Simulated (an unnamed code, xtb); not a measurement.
Ranking isomers of CO3Si

3 gas-phase structures of CO3Si, found in a search over its isomers (lower ones may exist). Each was relaxed with GFN2-xTB:

A. `O=C1O[Si]O1`, a triplet
B. `O=[Si]1O[C]O1`, a singlet
C. `O=C1O[Si]O1`, a singlet

Make a reasoned guess at their ranking by r2SCAN-D4/def2-SVP single-point energy.

Calculated order at r2SCAN-D4/def2-SVP: C (0.000), B (2.021), A (3.013) eV.

Energies above the lowest of each column, in eV; the last columns are at BLYP-D3(BJ)/def2-SVP geometries (a dash: not run or not comparable):

| structure | GFN2-xTB | HF/STO-3G | r2SCAN-D4/def2-SVP | BLYP-D3(BJ)/def2-SVP |
| --- | --- | --- | --- | --- |
| C | 0.000 | 0.000 | 0.000 | 0.000 |
| B | 1.324 | 3.484 | 2.021 | 1.896 |
| A | – | 3.141 | 3.013 | 3.368 |

Every level run on C puts it lowest or level with the lowest. Some further structures that were screened fall inside this span and aren't listed. GFN2-xTB has no spin polarisation and isn't compared across spin states. Open shells are spin-unrestricted.

Programs: unnamed code, xtb 6.7.1.

Wall time of the runs with 5 atoms in the input: unnamed code (14 runs), 0.24 s to 2 min each. They ran on one thread of Arm Neoverse N1. The hosts were shared, so the times are rough. The unnamed code was a development build.
